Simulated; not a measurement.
Cu(NH3)(NCS) (CH₃CuN₂S). Charge 0, multiplicity 1. Geometry relaxed at PBE-D4/def2-SVP.

```xyz
8

Cu   -0.010    0.049   -0.036
N    -0.314    1.561   -1.186
H    -1.307    1.664   -1.448
H     0.214    1.496   -2.071
H    -0.036    2.452   -0.748
N     0.273   -1.354    1.032
C     0.463   -2.301    1.749
S     0.717   -3.567    2.708
```

**Question.** Estimate the harmonic wavenumbers at RKS PBE-D4/def2-SVP (unscaled). Is this a minimum?

**Answer.** 48, 48, 156, 156, 328, 458, 458, 486, 617, 617, 938, 1189, 1577, 1577, 2126, 3362, 3460, 3460 cm⁻¹. Yes, no mode is imaginary beyond noise. Zero-point energy 126.0 kJ/mol. Hardware: 2 threads of AMD EPYC 7R13 on a shared host. Wall time 69 s.
